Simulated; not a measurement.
`[CH3][Ga]([F])[I]` + H₂S → `[CH3][Ga]([F])[SH]` + HI at 400 K and 1 bar (ligand exchange at a Ga–I bond).

Gas-phase electronic energies from the program, PBE0-D4/def2-TZVP geometries. CBS: MP2 limit from def2 TZ/QZ plus the TZ coupled-cluster correction, frozen cores. This one scheme is used for every species. def2 core potentials past Kr. For Ga, I outer-core shells are correlated without core-valence functions, which leaves a few kJ/mol of doubt a bond. Scalar relativity is left out up to krypton. One conformer a species, not always the lowest.

| species | CCSD(T)/CBS energy (Eh) | H − E (kJ/mol) | S (J/(mol·K)) |
| --- | --- | --- | --- |
| `[CH3][Ga]([F])[I]` | -2361.14071 | 131.1 | 400.8 |
| H₂S | -398.97279 | 53.4 | 215.9 |
| `[CH3][Ga]([F])[SH]` | -2462.06172 | 156.2 | 390.9 |
| HI | -298.03592 | 25.7 | 215.0 |

H − E and S are ideal-gas, rigid-rotor, harmonic terms from PBE0-D4/def2-TZVP, for one conformer and one mirror image of each species. 1 Eh = 2625.50 kJ/mol, R = 8.31446 J/(mol·K).

By hand: ΔE, ΔH, ΔS and ΔG.

ΔE = (-2462.06172) + (-298.03592) − (-2361.14071) − (-398.97279) = 0.01586 Eh = 41.6 kJ/mol. Δ(H − E) = 156.2 + 25.7 − 131.1 − 53.4 = -2.6, so ΔH = 39.0 kJ/mol. ΔS = 390.9 + 215.0 − 400.8 − 215.9 = -10.8 J/(mol·K). ΔG = 39.0 − 400 × (-10.8)/1000 = 43.3 kJ/mol.

By hand: the equilibrium constant, and the temperature at which ΔG would vanish if ΔH and ΔS stayed fixed.

log₁₀ K = −ΔG/(RT ln 10) = -5.7. ΔH and −TΔS have one sign here, so there is no such temperature.

The number of gas molecules stays the same, so ΔS is small and ΔH decides. A doubt of 5 kJ/mol in ΔE shifts log₁₀ K by 0.7 here. Other conformers and mirror images would add mixing entropy, several J/(mol·K) or more a flexible species. Modes under 60 cm⁻¹, often nearly free rotors, make the harmonic entropy too high. These are equilibria of isolated gas molecules and say nothing of rates. Largest T1 diagnostic: 0.013 (customary marks: 0.02 for closed shells, 0.045 for open ones).

ΔS is within the doubt of such terms, so its sign, and with it that verdict, could turn.

Wall times of runs on species here (2 to 8 atoms): PBE0-D4/def2-TZVP relaxation (4 runs), 0.6 to 90 s each; PBE0-D4/def2-TZVP vibrational analysis (4 runs), 2.9 to 93 s each. They ran on 2 to 4 threads of AMD EPYC 7B13 or Arm Neoverse V1 (where recorded). Some hosts were shared, and the program was a development build.
